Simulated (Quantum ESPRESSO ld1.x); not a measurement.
The tellurium ion Te13+, 39 electrons, occupied as [Kr] 4d3. All-electron calculation, non-relativistic Kohn-Sham, LDA (Slater exchange, VWN5 correlation), spin-polarised, spherical densities, point nucleus; open shells are filled with parallel spins first; relativity is left out, which matters for an element this heavy. Program: ld1.x of Quantum ESPRESSO 7.5.

X-ray form factor f0, the Fourier transform of the density (f0(0) = 39):

sin(theta)/lambda (1/angstrom)  f0 (electrons)
0.05                                    38.823
0.1                                     38.300
0.15                                    37.460
0.2                                     36.346
0.25                                    35.011
0.3                                     33.517
0.4                                     30.292
0.5                                     27.103
0.6                                     24.236
0.8                                     19.826
1                                       16.798
1.25                                    13.880
1.5                                     11.359
2                                        7.650

The calculation behind this took 0.65 s of wall time on one thread (processor not recorded).
